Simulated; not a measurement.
S IV, configuration [Ne] 3s2 3p1 (the NIST ground configuration).

Method: Dirac Kohn-Sham, PBEsol, spin-unpolarised, spherical densities, finite nucleus; open shells are shared between the two j in proportion to 2j + 1; Fermi nuclear charge, rms radius 3.2611 fm; computed with a radial shooting solver on a logarithmic mesh with Libxc functionals.

Energy parts (hartree):
part                      energy
total                 -395.90834
kinetic                397.67437
electron-nucleus      -925.76027
Hartree                155.88100
exchange-correlation   -23.70344

Orbitals (lengths in bohr, moments of r in powers of bohr; <r^-3> diverges for s and p1/2):
1s1/2: occ. 2; eigenvalue (hartree) -89.84053; <1/r> 15.64; <r^2> 0.01266; <r^4> 0.0004140
2s1/2: occ. 2; eigenvalue (hartree) -9.29227; <1/r> 3.072; <r^2> 0.2723; <r^4> 0.1343
2p1/2: occ. 2; eigenvalue (hartree) -7.31055; <1/r> 2.980; <r^2> 0.2414; <r^4> 0.1254
2p3/2: occ. 4; eigenvalue (hartree) -7.26392; <1/r> 2.960; <r^2> 0.2438; <r^4> 0.1277; <r^-3> 81.01
3s1/2: occ. 2; eigenvalue (hartree) -1.91710; <1/r> 0.9085; <r^2> 2.643; <r^4> 10.86
3p1/2: occ. 0.333333; eigenvalue (hartree) -1.48181; <1/r> 0.8157; <r^2> 3.180; <r^4> 16.36
3p3/2: occ. 0.666667; eigenvalue (hartree) -1.47689; <1/r> 0.8127; <r^2> 3.198; <r^4> 16.54; <r^-3> 8.584
3d3/2: occ. 0; eigenvalue (hartree) -0.88175; <1/r> 0.6127; <r^2> 4.703; <r^4> 39.65; <r^-3> 0.5202
3d5/2: occ. 0; eigenvalue (hartree) -0.88148; <1/r> 0.6123; <r^2> 4.707; <r^4> 39.70; <r^-3> 0.5186
4s1/2: occ. 0; eigenvalue (hartree) -0.69691; <1/r> 0.3932; <r^2> 13.69; <r^4> 266.7

The highest occupied level is 3p3/2 at -40.188 eV. For comparison, the ionisation energy in NIST's Atomic Spectra Database is 47.22 eV (semi-empirical). In exact Kohn-Sham theory the highest level is minus the ionisation energy, but local and semilocal functionals leave it too shallow, through self-interaction and a potential that decays too fast; potentials with the right tail come closer.

Beside tabulated values, note that spin-unpolarised runs miss the spin-polarisation part of the exchange energy of open shells.

Time and hardware: the run behind this took 0.11 s of wall time on one thread of Arm Neoverse N1. The host was shared with other jobs, which can slow a run.
